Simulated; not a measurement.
Reactions of `CN=C[Se]C`.

Program: an electronic-structure code. Geometries: PBE0-D4/def2-TZVP. ΔE: electronic, gas phase. CCSD(T)/CBS is the MP2 limit (def2-TZVPP, def2-QZVPP) plus CCSD(T) − MP2 in def2-TZVPP, frozen cores. This one scheme is used for every species. Double bonds are as drawn, so ΔE can hold a change between cis and trans. Elements past krypton have def2 core potentials. For Ga, In, Se outer-core shells are correlated without core-valence functions, which leaves a few kJ/mol of doubt a bond. Scalar relativity is left out up to krypton. One conformer a species, not always the lowest. Close contacts that the SMILES don't draw, and that count in the energies: Al···F 2.00 Å in `FC[S][AlH2]`; O···B 1.68 Å in `BCO`.

Order these by ΔE at CCSD(T)/CBS, lowest first. (Best estimate.)
A. `C/N=C\[Se]C` + `CO[SiH3]` → `CO[SiH2][Se]C` + `C=NC`
B. `C/N=C\[Se]C` + BH₃ → `B[Se]C` + `C=NC`
C. `C/N=C\[Se]C` + `FC1BN1` → `CN1BC1F` + `C[Se]C=N`
D. `C/N=C\[Se]C` + `C#C` → `C#C[Se]C` + `C=NC`
E. `C/N=C\[Se]C` + `FC[S][AlH2]` → `[CH3][AlH][S]CF` + `C/N=C/[SeH]`
F. `C/N=C\[Se]C` + `BCO` → `BCO/C=N/C` + `C[SeH]`
G. `C/N=C\[Se]C` + `[CH3][GaH2]` → `[CH3][GaH][Se]C` + `C=NC`
H. `C/N=C\[Se]C` + `[Cl][InH2]` → `C[Se][InH2]` + `C/N=C/Cl`

G (-31.9 kcal/mol), B (-28.5 kcal/mol), A (-20.3 kcal/mol), E (-6.5 kcal/mol), F (-2.3 kcal/mol), C (+0.7 kcal/mol), D (+4.4 kcal/mol), H (+10.8 kcal/mol).

Largest T1 diagnostic: 0.014, for `FC1BN1`.

Wall-clock times of runs on species here (4 to 14 atoms): PBE0-D4/def2-TZVPP single point (22 runs), 0.4 to 14 s each on 2 to 4 threads, plus one NVIDIA H100 GPU for one of the runs; PBE0-D4/def2-TZVP vibrational analysis (17 runs), 3.5 s to 9.2 min each on 2 to 4 threads. They ran on various AMD EPYC, Arm Neoverse and Intel Xeon processors (where recorded). Some hosts and some GPUs were shared with other jobs. The program was a development build.
